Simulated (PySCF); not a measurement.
The PySCF input:
```python
from pyscf import gto, scf, dft

mol = gto.M(
    atom='''
C    -1.494238   -1.060110   -0.615231
C    -0.412442   -0.480098   -0.355467
C     0.194795    0.543183    0.481223
C     1.472258    0.893946    0.457085
H    -2.406917   -1.560709   -0.845536
H     0.322502   -0.954709   -1.039145
H    -0.520280    1.007255    1.148688
H     2.216466    0.458326   -0.190678
H     1.825998    1.668317    1.121014
''',
    basis='def2-svp',
    charge=1,
    spin=0,
    verbose=4,
)

mf = dft.RKS(mol)
mf.xc = 'r2scan'
mf = mf.density_fit(auxbasis='def2-universal-jkfit')
mf.kernel()
```

Q: Give the total energy at the level DF-R2SCAN/def2-SVP in PySCF.

A: -154.7780 Eh

Q: Estimate the nuclear repulsion energy that DF-R2SCAN/def2-SVP returns for this input.

A: 97.2422 Eh

Q: What HOMO-LUMO gap does DF-R2SCAN/def2-SVP give?

A: 1.85 eV

Q: Estimate the HOMO energy that DF-R2SCAN/def2-SVP returns for this input.

A: -12.65 eV

Q: Estimate the number of basis functions that DF-R2SCAN/def2-SVP returns for this input.

A: 81

Q: Roughly what does it cost on one core?

A: roughly 10 core-seconds.
